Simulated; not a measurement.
Relaxation of trigermane (intended: SMILES [GeH3][GeH2][GeH3]; torsions set: Ge1-Ge2-Ge3-H9 = -60 deg, H4-Ge1-Ge2-Ge3 = 180 deg). Method: PBE0/def2-TZVP, restricted.

Input:
```yaml
crystal:
  periodic: [false, false, false]
  atoms:
    - { symbol: Ge, position_ang: [1.9102, 0.7093, -0.0035] }
    - { symbol: Ge, position_ang: [0.1654, -0.9083, -0.1157] }
    - { symbol: Ge, position_ang: [-2.0389, -0.0412, 0.0892] }
    - { symbol: H, position_ang: [3.297, 0.1499, -0.1341] }
    - { symbol: H, position_ang: [1.8054, 1.7547, -1.0793] }
    - { symbol: H, position_ang: [1.9231, 1.482, 1.2857] }
    - { symbol: H, position_ang: [0.408, -1.9888, 0.9135] }
    - { symbol: H, position_ang: [0.2922, -1.6724, -1.415] }
    - { symbol: H, position_ang: [-2.2539, 0.6651, 1.3943] }
    - { symbol: H, position_ang: [-3.1026, -1.1025, 0.0374] }
    - { symbol: H, position_ang: [-2.406, 0.9523, -0.9724] }
basis:
  gaussian: { orbitals: def2-TZVP }
hamiltonian:
  xc: pbe0
magnetization:
  spin_polarized: false
relax:
  f_tol: 0.004
  max_steps: 150
  escape_saddle: false
```

Output:

```
[...]
integrals: 0.16 GiB planned
1555 factors; their error is unknown
mean field: 1.53 GiB planned
mean field evaluation 1: about -169662.0417 eV, gradient 2.7e1 eV
mean field evaluation 2: about -169662.3241 eV, gradient 2.6e1 eV
mean field evaluation 4: about -169662.7667 eV, gradient 5.1e-1 eV
mean field evaluation 8: about -169663.5716 eV, gradient 1.8e-1 eV
mean field -169663.57166340 eV, -6235.0212565307 hartree, gradient 4.2e-5 eV, S^2 0.000000; 0 other end points of the search recorded, 0 dependent functions left out
the calculation of the forces begins
reference -169663.57170202 eV, -6235.0212579499 hartree; 52, 52 occupied and 140, 140 virtual orbitals, 1555 factors
relax step   1: F+E_penalty+E_count = -169663.57166340 eV  Δ(F+E_penalty+E_count) = +0.000e0 eV  max|allowed force component| = 6.970e-1 eV/Å  Δτ_max = 0.0000 Å  (24 SCF iters, accepted)
these checks for a lower state are left out or cut short: starts, cluster_reference, orbital_swaps, neighbouring_geometries, increment
integrals: 0.16 GiB planned
1555 factors; their error is unknown
mean field: 1.53 GiB planned
mean field evaluation 16: about -169662.8768 eV, gradient 7.8e0 eV
mean field -169663.73586110 eV, -6235.0272906848 hartree, gradient 1.0e-5 eV, S^2 0.000000; 0 other end points of the search recorded, 0 dependent functions left out
the calculation of the forces begins
reference -169663.73589970 eV, -6235.0272921033 hartree; 52, 52 occupied and 140, 140 virtual orbitals, 1555 factors
relax step   2: F+E_penalty+E_count = -169663.73586110 eV  Δ(F+E_penalty+E_count) = -1.642e-1 eV  max|allowed force component| = 1.740e-1 eV/Å  Δτ_max = 0.1207 Å  (27 SCF iters, accepted)
these checks for a lower state are left out or cut short: starts, cluster_reference, orbital_swaps, neighbouring_geometries, increment
integrals: 0.16 GiB planned
1555 factors; their error is unknown
mean field: 1.53 GiB planned
mean field -169663.74994227 eV, -6235.0278081581 hartree, gradient 8.2e-5 eV, S^2 0.000000; 0 other end points of the search recorded, 0 dependent functions left out
the calculation of the forces begins
reference -169663.74998110 eV, -6235.0278095854 hartree; 52, 52 occupied and 140, 140 virtual orbitals, 1555 factors
relax step   3: F+E_penalty+E_count = -169663.74994227 eV  Δ(F+E_penalty+E_count) = -1.408e-2 eV  max|allowed force component| = 5.266e-2 eV/Å  Δτ_max = 0.0713 Å  (24 SCF iters, accepted)
these checks for a lower state are left out or cut short: starts, cluster_reference, orbital_swaps, neighbouring_geometries, increment
integrals: 0.16 GiB planned
1555 factors; their error is unknown
mean field: 1.53 GiB planned
mean field evaluation 32: about -169663.7505 eV, gradient 7.9e-5 eV
mean field -169663.75045756 eV, -6235.0278270947 hartree, gradient 7.9e-5 eV, S^2 0.000000; 0 other end points of the search recorded, 0 dependent functions left out
the calculation of the forces begins
reference -169663.75049641 eV, -6235.0278285224 hartree; 52, 52 occupied and 140, 140 virtual orbitals, 1555 factors
relax step   4: F+E_penalty+E_count = -169663.75045756 eV  Δ(F+E_penalty+E_count) = -5.153e-4 eV  max|allowed force component| = 4.402e-2 eV/Å  Δτ_max = 0.0223 Å  (24 SCF iters, accepted)
these checks for a lower state are left out or cut short: starts, cluster_reference, orbital_swaps, neighbouring_geometries, increment
integrals: 0.16 GiB planned
1555 factors; their error is unknown
mean field: 1.51 GiB planned
mean field -169663.75075111 eV, -6235.0278378826 hartree, gradient 7.9e-5 eV, S^2 0.000000; 0 other end points of the search recorded, 0 dependent functions left out
the calculation of the forces begins
reference -169663.75078996 eV, -6235.0278393103 hartree; 52, 52 occupied and 140, 140 virtual orbitals, 1555 factors
relax step   5: F+E_penalty+E_count = -169663.75075111 eV  Δ(F+E_penalty+E_count) = -2.936e-4 eV  max|allowed force component| = 6.771e-3 eV/Å  Δτ_max = 0.0178 Å  (25 SCF iters, accepted)
these checks for a lower state are left out or cut short: starts, cluster_reference, orbital_swaps, neighbouring_geometries, increment
integrals: 0.16 GiB planned
1555 factors; their error is unknown
mean field: 1.51 GiB planned
mean field -169663.75077860 eV, -6235.0278388929 hartree, gradient 6.0e-5 eV, S^2 0.000000; 0 other end points of the search recorded, 0 dependent functions left out
the calculation of the forces begins
reference -169663.75081745 eV, -6235.0278403204 hartree; 52, 52 occupied and 140, 140 virtual orbitals, 1555 factors
relax step   6: F+E_penalty+E_count = -169663.75077860 eV  Δ(F+E_penalty+E_count) = -2.749e-5 eV  max|allowed force component| = 2.666e-3 eV/Å  Δτ_max = 0.0030 Å  (18 SCF iters, accepted)
integrals: 0.16 GiB planned
1555 factors; their error is unknown
mean field: 1.51 GiB planned
mean field -169663.75077860 eV, -6235.0278388929 hartree, gradient 6.0e-5 eV, S^2 0.000000; 1 other end points of the search recorded, 0 dependent functions left out
the calculation of the forces begins
reference -169663.75081745 eV, -6235.0278403204 hartree; 52, 52 occupied and 140, 140 virtual orbitals, 1555 factors
Total energy: -169663.75081745 eV, -6235.0278403204 hartree
Atom 0 at     1.899857     0.743068    -0.002768 Å, force     0.000761    -0.000399    -0.000475 eV/Å
Atom 1 at     0.183899    -0.965584    -0.131990 Å, force    -0.000707     0.002666     0.000503 eV/Å
Atom 2 at    -2.037374    -0.020990     0.101289 Å, force    -0.000166    -0.001144    -0.000085 eV/Å
Atom 3 at     3.300146     0.122643    -0.140692 Å, force     0.000773     0.001067    -0.000265 eV/Å
Atom 4 at     1.704933     1.773144    -1.127734 Å, force     0.000078    -0.000551    -0.000304 eV/Å
Atom 5 at     1.816425     1.474163     1.347456 Å, force     0.000152    -0.000880     0.000583 eV/Å
Atom 6 at     0.415087    -2.007363     0.979047 Å, force     0.000452    -0.000243     0.002095 eV/Å
Atom 7 at     0.289935    -1.695253    -1.484563 Å, force    -0.000104    -0.000355    -0.001810 eV/Å
Atom 8 at    -2.163907     0.702293     1.452356 Å, force    -0.000117    -0.000612     0.000753 eV/Å
Atom 9 at    -3.109143    -1.121429     0.030007 Å, force    -0.001319     0.000690    -0.000298 eV/Å
Atom 10 at    -2.299959     0.995408    -1.022308 Å, force     0.000196    -0.000238    -0.000697 eV/Å
Dipole moment:     0.001547    -0.008098    -0.001130 e Å
```

Vibrations at the relaxed geometry, end of the output:

```
Atom 3 at     3.300146     0.122643    -0.140692 Å, force     0.000773     0.001065    -0.000266 eV/Å
Atom 4 at     1.704933     1.773144    -1.127734 Å, force     0.000082    -0.000549    -0.000307 eV/Å
Atom 5 at     1.816425     1.474163     1.347456 Å, force     0.000153    -0.000882     0.000581 eV/Å
Atom 6 at     0.415087    -2.007363     0.979047 Å, force     0.000453    -0.000244     0.002098 eV/Å
Atom 7 at     0.289935    -1.695253    -1.484563 Å, force    -0.000105    -0.000355    -0.001806 eV/Å
Atom 8 at    -2.163907     0.702293     1.452356 Å, force    -0.000116    -0.000613     0.000751 eV/Å
Atom 9 at    -3.109142    -1.121429     0.030007 Å, force    -0.001319     0.000688    -0.000299 eV/Å
Atom 10 at    -2.299959     0.995408    -1.022308 Å, force     0.000191    -0.000238    -0.000699 eV/Å
Dipole moment:     0.001547    -0.008098    -0.001130 e Å
Vibrations: 63.05 68.52 75.66 241.46 287.71 299.11 400.09 413.91 496.34 517.50 640.00 660.10 791.56 804.03 863.73 880.27 882.29 884.75 885.30 2126.72 2134.71 2141.75 2146.12 2152.36 2152.62 2154.70 2158.01 cm⁻¹, zero-point energy 1.693770 eV
```

Outcome: the intended bonds are there; minimum. Bonds are judged by distance (1.2 times the sum of covalent radii, 1.32 for bridging hydrogen, 1.5 where pieces are held stiffly; atoms across a flat four-ring of two O, N, S or halogen bridges, and doubly bridged s-block atoms, are not joined).
